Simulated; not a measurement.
A made-up structure of CH$_{3}$F$_{2}$Si (charge -1), singlet:

```
7
angstrom
F -2.3065 0.8063 -0.1723
C 0.4769 -0.2789 0.3691
Si -0.6651 0.6211 -0.6146
F 0.5228 -1.6186 0.5291
H -0.5369 0.7720 -2.0207
H 0.4314 -0.0192 1.3958
H 1.4371 -0.0875 -0.0370
```

It is relaxed with PBE-D4/def2-SVPD and then PBE0-D4/def2-TZVPD. Atoms count as bonded within 1.22 times the sum of their covalent radii (H–H: 0.88 Å). The end point is not checked to be a true minimum.

Task: Does its bonding change? (Judge from chemistry; the calculation decides.)

Result: Computed: No: no bond forms or breaks.

Where it ends: The first stage lowers the energy by 2.16 eV in 10 steps. It ends as CH₃F₂Si ([F][CH2][SiH][F]), total charge -1:
```json
{"atom": "F1", "x (Å)": "-2.1488", "y (Å)": "0.6354", "z (Å)": "-0.0986"}
{"atom": "C2", "x (Å)": "0.4801", "y (Å)": "-0.1928", "z (Å)": "0.3656"}
{"atom": "Si3", "x (Å)": "-0.6028", "y (Å)": "1.0830", "z (Å)": "-0.6044"}
{"atom": "F4", "x (Å)": "0.2823", "y (Å)": "-1.5922", "z (Å)": "0.1632"}
{"atom": "H5", "x (Å)": "-0.5657", "y (Å)": "0.2923", "z (Å)": "-1.9309"}
{"atom": "H6", "x (Å)": "0.3837", "y (Å)": "-0.0391", "z (Å)": "1.4496"}
{"atom": "H7", "x (Å)": "1.5309", "y (Å)": "0.0086", "z (Å)": "0.1049"}
```

Labels in which every atom is bracketed show which atoms are joined, not bond orders.

For scale, one of the runs: PBE0-D4/def2-TZVPD relaxation, 187 basis functions, launched by `dft run in.yaml --threads 2 --pin off --events-out ev --progress --plain --max-ram 4352MiB`. Hardware: 2 CPU threads of an Arm Neoverse V2, shared host. Wall time about 25 s.
